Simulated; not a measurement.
Values are calculated unless marked as measured or tabulated.
Species: the zinc ion Zn+. Configuration: [Ar] 3d10 4s1.

Code: a radial shooting solver on a logarithmic mesh with Libxc functionals. Model: scalar-relativistic Kohn-Sham, BP86, spin-unpolarised, spherical densities, finite nucleus; Fermi nuclear charge, rms radius 3.9283 fm.

Energy parts (Ry):
| part | energy |
|---|---|
| total | -3592.36143 |
| kinetic | 3649.53003 |
| electron-nucleus | -8635.10045 |
| Hartree | 1536.89409 |
| exchange-correlation | -143.68510 |

Orbitals (lengths in bohr, moments of r in powers of bohr; <r^-3> diverges for s and p1/2):
orbital  occ.  eigenvalue (Ry)  <r^-3>   <1/r>
1s          2        -701.0573       -   30.23
2s          2        -85.87167       -   6.587
2p          6        -74.52905   795.0   6.463
3s          2        -10.21826       -   2.089
3p          6         -6.85163   102.7   1.934
3d         10         -1.46470   9.525   1.519
4s          1         -1.04323       -  0.5433
4p          0         -0.57853   4.354  0.4123

The highest occupied level is 4s at -14.194 eV. Summed over all electrons, <r^2> = 22.42 bohr^2, which gives a Langevin (diamagnetic) susceptibility term of -17.8 x 10^-6 cm^3/mol. The density falls to 0.001 e/bohr^3 at r = 3.62 bohr. For comparison, the ionisation energy in NIST's Atomic Spectra Database is 17.964 eV (measured). In exact Kohn-Sham theory the highest level is minus the ionisation energy, but local and semilocal functionals leave it too shallow, through self-interaction and a potential that decays too fast; potentials with the right tail come closer. The electron density at the nucleus is 2.535e+04 e/bohr^3 (large components only).

Beside tabulated values, note that spin-unpolarised runs miss the spin-polarisation part of the exchange energy of open shells.

The calculation behind this needed 0.1 s (wall time) on one thread (processor not recorded).
